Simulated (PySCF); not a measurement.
Orbital gap (eV) of eight silicon and germanium compounds: PBE beside PBE0, computed with PySCF for isolated molecules in the bases named; differences from unrounded values. The eight are the first of their class met in an unordered collection, after screening for sound electronic states; none was chosen by its value. Each molecule has one DFT geometry for both levels.

```csv
molecule,basis,PBE0,PBE,difference
"Si(Br)2(Me)(NH2) (CH5Br2NSi), SMILES N[Si](Br)(C)Br",def2-TZVP,8.06,5.72,-2.34
"C₂H₆ClNSi₂, SMILES C(C#N)[Si@H]([SiH3])Cl",def2-TZVP,7.63,5.56,-2.07
"C2H8FNSi2, SMILES C(=C/[SiH3])(/[SiH2]N)F",def2-TZVP,6.46,4.25,-2.21
"C5H12Si, SMILES C[C@H]1CC[Si@@H]1C",def2-TZVP,8.20,6.17,-2.03
"C3H9ClOSi, SMILES COC[Si@H](C)Cl",def2-TZVP,8.50,5.96,-2.54
"C₂H₁₂N₂Si₂, SMILES N[Si@@H](N(C)[SiH3])C",def2-TZVP,7.35,5.23,-2.12
"C₄H₁₀OSi, SMILES [C@@]1(C)([SiH3])OCC1",def2-TZVP,7.52,5.27,-2.25
"C2H10O2Si2, SMILES [SiH2](C(C)[SiH2]O)O",def2-TZVP,7.87,5.67,-2.20
```

PBE lies below PBE0 in 8 and above it in 0 of the eight; the mean signed difference is -2.22 and the largest -2.54 eV.
